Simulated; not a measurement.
Reactions of C$_{2}$H$_{6}$ClFSi, SMILES `FC(Cl)C[SiH3]`.

Computed with an electronic-structure code on PBE0-D4/def2-TZVP structures; ΔE is electronic, products minus reactants. CBS: MP2 limit from def2 TZ/QZ plus the TZ coupled-cluster correction, frozen cores. This one scheme is used for every species. def2 core potentials past Kr. For In, Sn outer-core shells are correlated without core-valence functions, which leaves a few kJ/mol of doubt a bond. Each species was taken in one conformer, which may not be the lowest.

(1) Order these by ΔE at CCSD(T)/CBS, lowest first. (Best estimate.)
A. `FC(Cl)C[SiH3]` + `[OH][Sn][O][SiH3]` → `[SiH3][O][Sn][O][SiH3]` + `CC(F)Cl`
B. `FC(Cl)C[SiH3]` + `[F][InH2]` → `[F][InH][SiH3]` + `CC(F)Cl`
C. `FC(Cl)C[SiH3]` + `N=C(N)O` → `N/C(O)=N\[SiH3]` + `CC(F)Cl`
D. `FC(Cl)C[SiH3]` + `FC[SiH](F)Cl` → `FC[SiH]([SiH3])Cl` + `FCC(F)Cl`
E. `FC(Cl)C[SiH3]` + `SSS` → `[SiH3]CSSS` + `FCCl`
F. `FC(Cl)C[SiH3]` + H–F → `FC[SiH3]` + `FCCl`

Largest T1 diagnostic: 0.016, for `[OH][Sn][O][SiH3]`.

## Answers

(1) A (-115.3 kJ/mol), C (-75.8 kJ/mol), B (-46.5 kJ/mol), E (+13.6 kJ/mol), F (+95.1 kJ/mol), D (+228.7 kJ/mol).

Wall-clock times of runs on species here: PBE0-D4/def2-TZVP vibrational analysis (11 runs), 1.2 s to 2.2 min each. They ran on 2 to 4 threads of AMD EPYC 7R13 or Arm Neoverse V2 (where recorded), plus one NVIDIA H100 GPU for one of the runs. Some shared hosts and GPUs; development build.
